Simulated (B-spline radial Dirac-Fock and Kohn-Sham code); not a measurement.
**X-ray scattering factor of Md⁴⁴⁺**

System: the Md⁴⁴⁺ ion in the configuration [Kr] 4d10 4f11.

The run's input, task.json:

```json
{"items": [{
  "Z": 101,
  "q": 44,
  "cfg": [[1, 0, 2], [2, 0, 2], [2, 1, 6], [3, 0, 2], [3, 1, 6], [3, 2, 10], [4, 0, 2], [4, 1, 6], [4, 2, 10], [4, 3, 11]],
  "A": 258,
  "rrms": 5.8921,
  "do": ["scatter"],
  "s": [0.0, 0.03, 0.04, 0.06, 0.07, 0.09, 0.11, 0.15, 0.19, 0.24, 0.3, 0.38, 0.49, 0.62, 0.8, 1.02, 1.29, 1.65, 2.1, 2.68, 3.42, 4.36, 5.56],
  "pz": [0, 0.1, 0.2, 0.3, 0.4, 0.5, 0.6, 0.8, 1.0, 1.2, 1.4, 1.6, 1.8, 2.0, 2.5, 3.0, 4.0, 5.0, 7.0, 10.0, 15.0, 20.0, 30.0, 40.0, 60.0, 100.0],
  "hv_scatter": [5000, 8047.8, 10000, 20000, 50000, 100000, 200000, 1000000]
}]}
```

Run with: `python xray_run.py task.json out`

Model: Dirac-Fock orbitals of the configuration average with a finite nucleus. Program: an atomic code on a B-spline grid. f₀ is the Fourier transform of the spherical electron density, S the Waller-Hartree incoherent function, and s = sin θ/λ.

```tsv
s (Å⁻¹)	f₀	S
0	57.000	0.000
0.03	56.980	0.014
0.04	56.964	0.026
0.06	56.919	0.058
0.07	56.889	0.078
0.09	56.817	0.129
0.11	56.727	0.193
0.15	56.494	0.357
0.19	56.192	0.570
0.24	55.718	0.902
0.3	55.016	1.392
0.38	53.865	2.187
0.49	51.925	3.509
0.62	49.191	5.333
0.8	44.860	8.141
1.02	39.199	11.698
1.29	32.513	15.852
1.65	25.179	20.723
2.1	19.158	25.886
2.68	15.119	31.492
3.42	12.256	37.056
4.36	9.278	41.842
5.56	6.576	45.793
```

f₀ starts at the number of electrons, 57, and has fallen to half at s ≈ 1.49 Å⁻¹. The sum of ⟨r²⟩ over the electrons is 3.069 bohr².

Values without a named source are computed, but for edge energies of neutral atoms, which are taken from tables.
